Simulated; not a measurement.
Reactions of `CC=CCCl`.

Computed with an electronic-structure code on PBE0-D4/def2-TZVP structures; ΔE is electronic, products minus reactants. CBS: MP2 limit from def2 TZ/QZ plus the TZ coupled-cluster correction, frozen cores. This one scheme is used for every species, atoms too. Double bonds are as drawn, so ΔE can hold a change between cis and trans. DFT in def2-TZVPP. Open shells (•) are unrestricted, without spin–orbit coupling. Spin–orbit coupling would lower the free atoms: a little for C, Cl. One conformer a species, not always the lowest.

```
                                     reaction  ωB97X-V (kJ/mol)  MP2/CBS(def2) (kJ/mol)  CCSD(T)/CBS(def2) (kJ/mol)
                    `C/C=C/CCl` → `CC/C=C\Cl`                 3                       2                           4
                    `C/C=C/CCl` → `CC(C)=CCl`               -11                     -14                         -10
              `C/C=C/CCl` → 4 C• + Cl• + 7 H•              4754                    4818                        4749
                      `C/C=C/CCl` → `C=CCCCl`                 8                       9                           8
       `C/C=C/CCl` + HCl → `Cl/C=C/CCl` + CH₄                21                      21                          23
                    `C/C=C/CCl` → `C=CC(C)Cl`                 1                      -2                          -1
   `C/C=C/CCl` → `C=CCCl` + `[CH2]` (triplet)               459                     462                         447
         `C/C=C/CCl` + H–F → `FCCl` + propene                48                      75                          64
`C/C=C/CCl` + `NB(F)S` → `CNB(F)S` + `C=CCCl`                44                      49                          45
            `C/C=C/CCl` + H₂ → `C=CCCl` + CH₄               -56                     -51                         -56
```

Largest T1 diagnostic: 0.012, for `NB(F)S`.

Wall-clock times of runs on species here (2 to 12 atoms): PBE0-D4/def2-TZVPP single point (16 runs), 0.05 to 3.5 s each on 2 to 4 threads; wB97X-V/def2-TZVPP single point (16 runs), 0.15 to 8.5 s each on 2 to 4 threads; PBE0-D4/def2-TZVP vibrational analysis (12 runs), 0.15 s to 3.1 min each on 2 to 4 threads; CCSD(T)/def2-TZVPP single point (16 runs), 0.1 s to 3.5 min each on 2 to 4 threads, plus one NVIDIA H100 GPU for one of the runs. They ran on various AMD EPYC, Arm Neoverse and Intel Xeon processors (where recorded). Some hosts and some GPUs were shared, and the program was a development build.
